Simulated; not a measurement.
`C[B](Cl)[GeH3]` + `CN[SiH2]F` → `C[N]([GeH3])[SiH2]F` + `CBCl` at 400 K and 1 bar (cleavage of the Ge–B bond).

Computed with an electronic-structure code on PBE0-D4/def2-TZVP structures; ΔE is electronic, products minus reactants. CBS: MP2 limit from def2 TZ/QZ plus the TZ coupled-cluster correction, frozen cores. For Ge outer-core shells are correlated without core-valence functions, which leaves a few kJ/mol of doubt a bond. Scalar relativity is left out up to krypton. One conformer a species, not always the lowest.

```
              species  CCSD(T)/CBS energy (Eh)  H − E (kJ/mol)  S (J/(mol·K))
     `C[B](Cl)[GeH3]`              -2602.38061           202.5          406.1
          `CN[SiH2]F`               -485.32263           225.0          346.3
`C[N]([GeH3])[SiH2]F`              -2562.63827           270.7          423.6
               `CBCl`               -525.07110           152.0          307.7
```

H − E and S are ideal-gas, rigid-rotor, harmonic terms from PBE0-D4/def2-TZVP, for one conformer and one mirror image of each species. 1 Eh = 2625.50 kJ/mol, R = 8.31446 J/(mol·K).

Q: By hand: ΔE, ΔH, ΔS and ΔG.

A: ΔE = (-2562.63827) + (-525.07110) − (-2602.38061) − (-485.32263) = -0.00613 Eh = -16.1 kJ/mol. Δ(H − E) = 270.7 + 152.0 − 202.5 − 225.0 = -4.8, so ΔH = -20.9 kJ/mol. ΔS = 423.6 + 307.7 − 406.1 − 346.3 = -21.1 J/(mol·K). ΔG = -20.9 − 400 × (-21.1)/1000 = -12.5 kJ/mol.

Q: By hand: the equilibrium constant, and the temperature at which ΔG would vanish if ΔH and ΔS stayed fixed.

A: log₁₀ K = −ΔG/(RT ln 10) = 1.6. ΔG = 0 at ΔH/ΔS = 991 K.

TΔS isn't small against ΔH here. A doubt of 5 kJ/mol in ΔE shifts log₁₀ K by 0.7 here. Other conformers and mirror images would add mixing entropy, several J/(mol·K) or more a flexible species. Modes under 60 cm⁻¹, often nearly free rotors, make the harmonic entropy too high. These are equilibria of isolated gas molecules and say nothing of rates. Largest T1 diagnostic: 0.012 (customary marks: 0.02 for closed shells, 0.045 for open ones).

Wall-clock times of runs on species here (7 to 13 atoms): PBE0-D4/def2-TZVP relaxation (4 runs), 9 s to 1.7 min each on 2 to 4 threads, plus one NVIDIA H100 GPU for one of the runs; PBE0-D4/def2-TZVP vibrational analysis (4 runs), 52 s to 3.2 min each on 2 to 4 threads, plus one NVIDIA H100 GPU for one of the runs. They ran on AMD EPYC 7R13 or Arm Neoverse V1 (where recorded). Some hosts and some GPUs were shared with other jobs. The program was a development build.
